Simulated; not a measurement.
The multiplicity was assumed; other spin states weren't computed.

B3LYP has the VWN-RPA correlation part, as in Gaussian. 

**B20 double ring (charge 0, multiplicity 1)**

These are B3LYP-D3(BJ)/def2-SVPD // PBE0-D3(BJ)/def2-SVP values and carry that method's errors.

| Property | Result |
|---|---|
| HOMO | -5.89 eV |
| dipole moment | 0.00 D |
| LUMO | -3.48 eV |
| HOMO–LUMO gap | 2.40 eV |
| vertical ionisation energy (Delta-SCF) | 7.36 eV |
| vertical electron affinity (Delta-SCF) | 2.12 eV |
| total energy | -496.4707 Ha |
| cost | roughly 110 core-minutes |

Bonds (Å): B1–B2 1.616, B1–B10 1.616, B1–B11 1.710, B1–B20 1.710, B2–B3 1.616, B2–B11 1.710, B2–B12 1.710, B3–B4 1.616, B3–B12 1.710, B3–B13 1.710, B4–B5 1.616, B4–B13 1.710, B4–B14 1.710, B5–B6 1.616, B5–B14 1.710, B5–B15 1.710, B6–B7 1.616, B6–B15 1.710, B6–B16 1.710, B7–B8 1.616, B7–B16 1.710, B7–B17 1.710, B8–B9 1.616, B8–B17 1.710, B8–B18 1.710, B9–B10 1.616, B9–B18 1.710, B9–B19 1.710, B10–B19 1.710, B10–B20 1.710, B11–B12 1.616, B11–B20 1.616, B12–B13 1.616, B13–B14 1.616, B14–B15 1.616, B15–B16 1.616, B16–B17 1.616, B17–B18 1.616, B18–B19 1.616, B19–B20 1.616. Bond angles (°): B2–B1–B10 144.0, B2–B1–B11 61.8, B2–B1–B20 115.2, B10–B1–B11 115.2, B10–B1–B20 61.8, B11–B1–B20 56.4, B1–B2–B3 144.0, B1–B2–B11 61.8, B1–B2–B12 115.2, B3–B2–B11 115.3, B3–B2–B12 61.8, B11–B2–B12 56.4, B2–B3–B4 144.0, B2–B3–B12 61.8, B2–B3–B13 115.2, B4–B3–B12 115.2, B4–B3–B13 61.8, B12–B3–B13 56.4, B3–B4–B5 144.0, B3–B4–B13 61.8, B3–B4–B14 115.2, B5–B4–B13 115.2, B5–B4–B14 61.8, B13–B4–B14 56.4, B4–B5–B6 144.0, B4–B5–B14 61.8, B4–B5–B15 115.3, B6–B5–B14 115.2, B6–B5–B15 61.8, B14–B5–B15 56.4, B5–B6–B7 144.0, B5–B6–B15 61.8, B5–B6–B16 115.2, B7–B6–B15 115.2, B7–B6–B16 61.8, B15–B6–B16 56.4, B6–B7–B8 144.0, B6–B7–B16 61.8, B6–B7–B17 115.2, B8–B7–B16 115.3, B8–B7–B17 61.8, B16–B7–B17 56.4, B7–B8–B9 144.0, B7–B8–B17 61.8, B7–B8–B18 115.2, B9–B8–B17 115.2, B9–B8–B18 61.8, B17–B8–B18 56.4, B8–B9–B10 144.0, B8–B9–B18 61.8, B8–B9–B19 115.2, B10–B9–B18 115.2, B10–B9–B19 61.8, B18–B9–B19 56.4, B1–B10–B9 144.0, B1–B10–B19 115.2, B1–B10–B20 61.8, B9–B10–B19 61.8, B9–B10–B20 115.3, B19–B10–B20 56.4, B1–B11–B2 56.4, B1–B11–B12 115.2, B1–B11–B20 61.8, B2–B11–B12 61.8, B2–B11–B20 115.2, B12–B11–B20 144.0, B2–B12–B3 56.4, B2–B12–B11 61.8, B2–B12–B13 115.2, B3–B12–B11 115.3, B3–B12–B13 61.8, B11–B12–B13 144.0, B3–B13–B4 56.4, B3–B13–B12 61.8, B3–B13–B14 115.2, B4–B13–B12 115.2, B4–B13–B14 61.8, B12–B13–B14 144.0, B4–B14–B5 56.4, B4–B14–B13 61.8, B4–B14–B15 115.3, B5–B14–B13 115.2, B5–B14–B15 61.8, B13–B14–B15 144.0, B5–B15–B6 56.4, B5–B15–B14 61.8, B5–B15–B16 115.2, B6–B15–B14 115.2, B6–B15–B16 61.8, B14–B15–B16 144.0, B6–B16–B7 56.4, B6–B16–B15 61.8, B6–B16–B17 115.2, B7–B16–B15 115.2, B7–B16–B17 61.8, B15–B16–B17 144.0, B7–B17–B8 56.4, B7–B17–B16 61.8, B7–B17–B18 115.2, B8–B17–B16 115.3, B8–B17–B18 61.8, B16–B17–B18 144.0, B8–B18–B9 56.4, B8–B18–B17 61.8, B8–B18–B19 115.2, B9–B18–B17 115.2, B9–B18–B19 61.8, B17–B18–B19 144.0, B9–B19–B10 56.4, B9–B19–B18 61.8, B9–B19–B20 115.3, B10–B19–B18 115.2, B10–B19–B20 61.8, B18–B19–B20 144.0, B1–B20–B10 56.4, B1–B20–B11 61.8, B1–B20–B19 115.2, B10–B20–B11 115.2, B10–B20–B19 61.8, B11–B20–B19 144.0.
